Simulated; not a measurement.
Family: hydrosilsesquioxane cages (HSiO1.5)n. Isolated molecules, 0 K electronic values unless said otherwise. Each species was relaxed from one start; no search for lower structures was made at this level. All members: neutral, multiplicity 1. Level: PBE0-D3(BJ)/def2-SVP // PBE-D3(BJ)/def2-SVP.  The removal energy is E(N − 1 electrons) − E(N electrons) at the parent's geometry; ε(HOMO) is measured against the vacuum level.

```tsv
species	−ε(HOMO) (eV)	vertical ionisation energy (Delta-SCF) (eV)
(HSiO1.5)8 cage, 4-membered prism	8.94	withheld
(HSiO1.5)12 cage, 6-membered prism	9.01	10.20
(HSiO1.5)10 cage, 5-membered prism	9.03	10.33
(HSiO1.5)4 cage, tetrahedron	9.45	11.37
(HSiO1.5)6 cage, 3-membered prism	9.47	11.09
```

Question: Fit vertical ionisation energy (Delta-SCF) = a + b·x to the 4 complete rows by least squares, with x = −ε(HOMO) in eV. Give a, b and the rms residual, and predict the withheld value.

Answer: Means of the 4 rows: x̄ = 9.24, ȳ = 10.747 eV. Σ(x − x̄)² = 0.194 and Σ(x − x̄)(y − ȳ) = 0.4231, so b = 2.181 and a = ȳ − b·x̄ = -9.405 eV. The rms residual is 0.118 eV. At x = 8.94 the line gives 10.09 eV, outside the range of the fitted rows. The run for (HSiO1.5)8 cage, 4-membered prism gave 10.36 eV, so the line is off by 0.27 eV, more than twice the rms residual.

Codes: unnamed code.
